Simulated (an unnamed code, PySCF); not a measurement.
C3H7O2 (SMILES COCC[O]), doublet, at a GFN2-xTB geometry. Base run: CASSCF(5,7)/6-31G in PySCF.

The PySCF input:
```python
from pyscf import gto, scf, mcscf
import numpy

mol = gto.Mole()
mol.atom = '''
    C     1.98903410    0.41010762    0.01884603
    O     1.12603601   -0.61931556   -0.39532828
    C    -0.16491624   -0.23812735   -0.67558156
    C    -1.05536801   -0.05802836    0.65846570
    O    -2.24378240    0.36443468    0.35109641
    H     2.00293750    1.23330719   -0.70358018
    H     1.68837049    0.80542372    0.99742193
    H     2.98107301   -0.02936824    0.10057150
    H    -0.63442066   -1.04665769   -1.23749797
    H    -0.22964571    0.70587468   -1.22826276
    H    -1.01595944   -1.02208605    1.20327271
    H    -0.46288302    0.70884194    1.21154880
'''
mol.basis = '6-31g'
mol.spin = 1
mol.verbose = 4
mol.build()

mf = scf.ROHF(mol)
mf.kernel()
mc = mcscf.CASSCF(mf, 7, 5)
mc.fix_spin_(ss=0.75)
mc.kernel()
occ = numpy.linalg.eigvalsh(mc.fcisolver.make_rdm1(mc.ci, mc.ncas, mc.nelecas))[::-1]
ss = mc.fcisolver.spin_square(mc.ci, mc.ncas, mc.nelecas)[0]
print('natural occupations', occ.round(4), ' <S^2>', round(ss, 4))
```

Programs used: unnamed code, PySCF; a row that names a program was run with it.

The base run was repeated with changes; each row names its change, and settings that it needs were set with it.

```csv
change,ΔE vs base (kcal/mol),natural occupations,<S^2> of the state
base,0.000,1.98 1.97 1.00 0.03 0.02 0.00 0.00,0.75
conv_tol = 1e-5,0.003,1.98 1.97 1.00 0.03 0.02 0.00 0.00,0.75
"active space = 9 electrons, 9 orbitals",…,…,0.75
"active space = 3 electrons, 4 orbitals",16.37,1.97 1.00 0.03 0.00,0.75
"active space = 3 electrons, 5 orbitals",15.71,1.97 1.00 0.02 0.00 0.00,0.75
orbitals = fixed (CASCI); correction = SC-NEVPT2,…,…,0.75
state_average = 2 states,-8.75,-,-
solver = newton,0.000,1.98 1.97 1.00 0.03 0.02 0.00 0.00,0.75
correction = SC-NEVPT2,…,1.98 1.97 1.00 0.03 0.02 0.00 0.00,0.75
code = unnamed,-7.18,-,-
"active space = 3 electrons, 3 orbitals",18.20,1.98 1.00 0.02,0.75
```

### Question
Some entries are withheld; supply them.

### Answer

- active space = 9 electrons, 9 orbitals, ΔE vs base (kcal/mol): -38.55
- active space = 9 electrons, 9 orbitals, natural occupations: 1.98 1.98 1.98 1.97 1.00 0.03 0.02 0.02 0.02
- orbitals = fixed (CASCI); correction = SC-NEVPT2, ΔE vs base (kcal/mol): -272.8
- orbitals = fixed (CASCI); correction = SC-NEVPT2, natural occupations: 2.00 2.00 1.00 0.00 0.00 0.00 0.00
- correction = SC-NEVPT2, ΔE vs base (kcal/mol): -276.7

Active orbitals are taken around the Fermi level unless the row says otherwise; CASSCF can end in different local minima, and two programs can end on different orbitals. State-averaged rows give the lowest state. Here the base run is not the lowest CASSCF(5,7) solution: the state-averaged and unnamed-code rows lie below it with the same numbers of active electrons and orbitals, so their negative ΔE reflects different active orbitals, not a gain from averaging or from the program.

Open shells are given as the SCF converged; they aren't shown to be the lowest states, and a large step between rows can be another state.
